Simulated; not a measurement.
## Relaxing a trial structure of CH2AlGaSi

The starting geometry of this gas-phase singlet was optimised with GFN2-xTB.

| atom | x (Å) | y (Å) | z (Å) |
| --- | --- | --- | --- |
| C | 0.6090 | -0.4227 | 0.8697 |
| Al | -1.1214 | 0.1945 | 0.1200 |
| Ga | 1.8690 | -0.7604 | 2.4710 |
| Si | 1.0240 | -0.7483 | -0.8342 |
| H | -2.4554 | -0.6421 | 0.0885 |
| H | -1.5271 | 1.6983 | -0.1228 |

Question: Predict what becomes of its bonds when it is optimised with PBE0-D3(BJ)/def2-SVP.

Answer: A bond breaks, giving a structure given below by its coordinates. Contacts that open: Al2–Si4 (2.53 → 3.11 Å).

The energy falls by 0.84 eV over 22 steps:

| step | E − E(last) (eV) |
| --- | --- |
| 1 | 0.845 |
| 3 | 0.215 |
| 6 | 0.140 |
| 8 | 0.140 |
| 10 | 0.139 |
| 13 | 0.131 |
| 15 | 0.092 |
| 17 | 0.018 |
| 20 | 0.000 |
| 22 | 0.000 |

Final geometry (Å):

```yaml
atoms:
  - { symbol: C, position_ang: [0.6210, -0.5341, 0.4545] }
  - { symbol: Al, position_ang: [-1.1472, 0.1826, 0.2885] }
  - { symbol: Ga, position_ang: [1.5989, 0.4465, 1.9183] }
  - { symbol: Si, position_ang: [1.0836, -1.8026, -0.5775] }
  - { symbol: H, position_ang: [-2.2109, -0.3481, -0.7676] }
  - { symbol: H, position_ang: [-1.5473, 1.3750, 1.2761] }
```

Frequencies at the end are all real (lowest 64 cm⁻¹). Run with an electronic-structure code, 43 s on 2 threads of Arm Neoverse V1, on a shared host.
